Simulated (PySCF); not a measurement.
C7H10F2.
Atom-mapped SMILES: `[CH3:1][C:2]1=[CH:3][C@@H:4]([F:5])[CH2:6][CH2:7][C@H:8]1[F:9]`

Structure used (GFN2-xTB), in Å, numbered top down from 1:
```xyz
19
C7H10F2 angstrom
C      2.473    0.123   -0.268
C      0.986    0.159   -0.114
C      0.223    1.101   -0.650
C     -1.270    1.139   -0.527
F     -1.814    1.588   -1.719
C     -1.832   -0.235   -0.185
C     -1.077   -0.781    1.021
C      0.393   -0.985    0.674
F      0.516   -2.147   -0.084
H      2.956    0.229    0.704
H      2.774   -0.837   -0.685
H      2.816    0.918   -0.922
H      0.657    1.908   -1.222
H     -1.571    1.887    0.225
H     -2.900   -0.167    0.019
H     -1.683   -0.897   -1.041
H     -1.148   -0.081    1.856
H     -1.500   -1.737    1.332
H      0.988   -1.176    1.578
```

NICS is the negative of the GIAO shielding at a point without a nucleus: at the ring centre (0) and 1 Å above and below it (1); zz is the component along the ring normal. Level: GIAO PBE0/pcSseg-1 (PySCF, non-relativistic, gas phase) on the GFN2-xTB geometry, one conformer.

Ring bond lengths (Å), with Mayer bond orders in brackets: C2–C3 1.326 (1.83), C3–C4 1.498 (1.02), C4–C6 1.523 (1.04), C6–C7 1.524 (1.02), C7–C8 1.525 (1.03), C8–C2 1.510 (0.98).

Task: What do the NICS probes read (ppm)?

Result: 
```
             ring                                                    type  NICS(0)  NICS(1), two faces  NICS(1)zz, two faces  rms pucker (Å)  centre to ring atoms, mean (Å)
C2–C3–C4–C6–C7–C8  6-membered carbocycle; formal bonds 1 double, 5 single     -1.3         -2.1 / -3.8             4.1 / 0.1            0.21                            1.45
```

Task: What do they say, and how far can they be read as aromaticity?

Result: 
- C2–C3–C4–C6–C7–C8: mean NICS(1)zz 2.1 ppm, near zero. C4, C6, C7, C8 have four or more neighbours; no verdict on aromaticity is drawn. The two faces differ by 4.0 ppm, so no symmetry operation interchanges them.

Task: At the first NICS(1) probe listed for ring C2–C3–C4–C6–C7–C8, 1 Å off the ring, how large is the induced field along the normal in 1 T applied along it?

Result: NICSzz × B0 = 4.1 ppm × 1 T = 4 μT, along the applied field.

Task: How shielded are the nuclei of the rings and their hydrogens (means over atoms taken as equivalent)?

Result: 
```
atoms                      environment  σ isotropic (ppm)  principal values of the symmetric part, first atom (ppm)
   C2  fully substituted alkene carbon               43.8                                        -64.3, 39.6, 156.0
   C3                 alkene CH carbon               47.9                                        -51.7, 62.1, 133.3
   C4                   sp3 C–F carbon               94.4                                         57.9, 79.0, 146.5
   C6                  ring CH2 carbon              158.7                                       149.0, 155.5, 171.5
   C7                  ring CH2 carbon              155.7                                       143.6, 154.9, 168.6
   C8                   sp3 C–F carbon               98.1                                         69.0, 83.4, 142.0
  H13                 vinylic hydrogen              25.43                                          22.6, 25.4, 28.3
  H14                 methine hydrogen              26.49                                          23.1, 27.4, 29.0
  H15               methylene hydrogen              29.76                                          25.2, 28.0, 36.1
  H16               methylene hydrogen              29.61                                          26.1, 29.0, 33.7
  H17               methylene hydrogen              30.25                                          26.4, 28.5, 35.8
  H18               methylene hydrogen              29.50                                          24.8, 27.7, 36.0
  H19                 methine hydrogen              26.97                                          24.2, 26.3, 30.5
```

Time and hardware: the PBE0/pcSseg-1 NMR shielding run behind this (19 atoms in its input) took 39 s on one thread of Arm Neoverse V2, with a peak memory of 0.99 GiB. The host was shared, so the time is rough.
